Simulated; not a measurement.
Results of a calculation; reference values are marked as such.
Task: Am III, 93 electrons, occupied as [Rn] 5f7. Level of theory: scalar-relativistic Kohn-Sham, PBE, spin-polarised, spherical densities, finite nucleus; open shells are filled with parallel spins first (spin-orbit coupling, left out, can overturn this in heavy ions); Fermi nuclear charge, rms radius 5.9048 fm (a radial shooting solver on a logarithmic mesh with Libxc functionals). Some entries of the table are withheld. Estimate them.

| orbital | occ. | eigenvalue (hartree) | r(max) (bohr) |
|---|---|---|---|
| 1s down | 1 | -4608.828 | 0.007663 |
| 1s up | 1 | -4608.827 | 0.007663 |
| 2s up | 1 | -872.9050 | 0.04596 |
| 2s down | 1 | -872.9044 | 0.04596 |
| 2p up | 3 | -717.4294 | 0.03962 |
| 2p down | 3 | -717.4289 | 0.03962 |
| 3s up | 1 | -223.0196 | 0.1303 |
| 3s down | 1 | -222.9930 | 0.1303 |
| 3p up | 3 | -180.1707 | 0.1339 |
| 3p down | 3 | -180.1428 | 0.1338 |
| 3d up | 5 | -144.6846 | 0.1096 |
| 3d down | 5 | -144.6628 | 0.1096 |
| 4s up | 1 | -58.20733 | 0.2897 |
| 4s down | 1 | -58.19030 | 0.2897 |
| 4p up | 3 | -44.21904 | 0.3110 |
| 4p down | 3 | -44.20503 | 0.3111 |
| 4d up | 5 | -30.73363 | 0.3138 |
| 4d down | 5 | -30.71813 | 0.3138 |
| 4f up | 7 | -16.67679 | 0.2708 |
| 4f down | 7 | -16.65158 | 0.2709 |
| 5s up | 1 | -13.45962 | 0.5973 |
| 5s down | 1 | -13.37458 | 0.5963 |
| 5p up | 3 | -9.07867 | 0.6653 |
| 5p down | 3 | -8.96615 | 0.6637 |
| 5d up | 5 | -4.62348 | (1) |
| 5d down | 5 | -4.48468 | (2) |
| 6s up | 1 | -2.41251 | 1.265 |
| 6s down | 1 | -2.27217 | 1.270 |
| 6p up | 3 | (3) | 1.523 |
| 6p down | 3 | (4) | 1.541 |
| 5f up | 7 | -0.63728 | 0.9587 |
| 5f down | 0 | -0.49844 | 0.9569 |

Result: 
(1) 5d up r(max) (bohr): 0.7482
(2) 5d down r(max) (bohr): 0.7453
(3) 6p up eigenvalue (hartree): -1.37754
(4) 6p down eigenvalue (hartree): -1.27144

Run time: the calculation behind this needed 0.25 s of wall time on one thread (processor not recorded).
